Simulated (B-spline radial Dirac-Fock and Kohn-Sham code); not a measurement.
Magnetic form factor of the 4d shell of Lr⁶¹⁺

System: the Lr⁶¹⁺ ion in the configuration [Kr] 4d6.

Input of the calculation (task.json; shells as n, l, electrons):

```json
{"items": [{
  "Z": 103,
  "q": 61,
  "cfg": [[1, 0, 2], [2, 0, 2], [2, 1, 6], [3, 0, 2], [3, 1, 6], [3, 2, 10], [4, 0, 2], [4, 1, 6], [4, 2, 6]],
  "A": 266,
  "rrms": 5.9465,
  "do": ["scatter"],
  "s": [0.0, 0.08, 0.1, 0.12, 0.14, 0.18, 0.21, 0.26, 0.32, 0.39, 0.48, 0.59, 0.72, 0.88, 1.07, 1.31, 1.6, 1.96, 2.39, 2.92, 3.57, 4.37, 5.34],
  "pz": [0, 0.1, 0.15, 0.21, 0.31, 0.46, 0.67, 0.98, 1.4, 2.1, 3.0, 4.5, 6.5, 9.5, 14.0, 20.0, 30.0, 43.0, 64.0, 93.0, 140.0],
  "hv_scatter": [1000, 2000, 5000, 30000, 50000, 200000, 500000, 1000000]
}]}
```

Launch: `python xray_run.py task.json out`

The computed values come from a radial atomic solver: Dirac-Fock densities. ⟨j_K⟩ is the integral of the 4d radial density with the spherical Bessel function j_K(4πsr), s = sin θ/λ.

```csv
s (Å⁻¹),⟨j0⟩,⟨j2⟩,⟨j4⟩
0,1.0000,0.0000,0.0000
0.08,0.9962,0.0015,0.0000
0.1,0.9941,0.0024,0.0000
0.12,0.9915,0.0034,0.0000
0.14,0.9884,0.0046,0.0000
0.18,0.9809,0.0076,0.0000
0.21,0.9741,0.0103,0.0000
0.26,0.9606,0.0157,0.0001
0.32,0.9408,0.0234,0.0002
0.39,0.9132,0.0341,0.0004
0.48,0.8711,0.0502,0.0010
0.59,0.8110,0.0727,0.0021
0.72,0.7304,0.1016,0.0045
0.88,0.6221,0.1380,0.0093
1.07,0.4897,0.1779,0.0181
1.31,0.3317,0.2159,0.0344
1.6,0.1754,0.2355,0.0597
```

Radial moments of the shell: ⟨r²⟩ = 0.08057, ⟨r⁴⟩ = 0.009476, ⟨r⁶⟩ = 0.001455 in powers of bohr.
